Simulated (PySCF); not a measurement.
How methods differ on the ionisation energy of U⁷⁹⁺

U⁷⁹⁺ [Ne] 3s2 3p1 [3p1/2^1, M_J = 1/2] → U⁸⁰⁺ [Ne] 3s2, as a difference of total energies. Calculation: PySCF 2.14, in an uncontracted even-tempered set (17 s from 32 bohr⁻², ratio 2.4; 15 p from 42 bohr⁻², ratio 2.4; 4 d from 140 bohr⁻², ratio 2.6; 4 f from 200 bohr⁻², ratio 2.6); the two-component X2C-1e Hamiltonian. Correlated levels: 1s2 frozen; the 50 highest virtual spinors dropped. "Screened" scales the spin-orbit matrix elements by Boettger's factors to mimic the two-electron term; Breit and QED terms are absent.

| method | ionisation energy (eV) |
| --- | --- |
| GHF (spin-free) | 10837.1 |
| GMP2 (spin-free) | 10837.8 |
| GHF (screened spin-orbit) | 11619.6 |
| GMP2 (screened spin-orbit) | 11619.3 |

Breit and QED terms and the two-electron picture change are absent.

The spin-free rows lack the spin-orbit shift.

For comparison: 11600 ± 140 eV (theoretical estimate listed by NIST; NIST Atomic Spectra Database, ionization energies).
